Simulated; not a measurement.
Consider the substitution at a C–Cl bond: `C=[C](Cl)[GeH3]` + HBr → `C=[C]([GeH3])Br` + HCl.

Isolated molecules relaxed with PBE0-D4/def2-TZVP; ΔE leaves out vibrations. CCSD(T)/CBS is the MP2 limit (def2-TZVPP, def2-QZVPP) plus CCSD(T) − MP2 in def2-TZVPP, frozen cores. This one scheme is used for every species. DFT in def2-TZVPP. For Br, Ge outer-core shells are correlated without core-valence functions, which leaves a few kJ/mol of doubt a bond. Scalar relativity is left out up to krypton.

```
        level  ΔE (kcal/mol)
          PBE           -0.8
         PBE0           -0.9
HF/def2-TZVPP           -1.0
MP2/CBS(def2)           -2.5
```

(1) What does CCSD(T)/CBS give? (An estimate is asked.)

Largest T1 diagnostic among the species: 0.012.

Results:

(1) The calculation gave: -2.0 kcal/mol. The listed levels differ from it by 1.2, 1.1, 1.0, -0.5 kcal/mol.

In def2-TZVPP, CCSD(T) changes the Hartree–Fock value by −1.5 kcal/mol (the triples alone add −0.1 kcal/mol) and MP2 changes it by −2.0 kcal/mol.

CCSD(T)/CBS has its own doubt, a few kJ/mol and more with outer-core shells, so smaller differences from it don't rank the levels.

Wall times of runs on species here (2 to 9 atoms): PBE0-D4/def2-TZVPP single point (4 runs), 0.2 to 3.7 s each; CCSD(T)/def2-TZVPP single point (4 runs), 0.25 s to 3.3 min each. They ran on 2 to 4 threads of various AMD EPYC, Arm Neoverse and Intel Xeon processors (where recorded). Some hosts were shared, and the program was a development build.
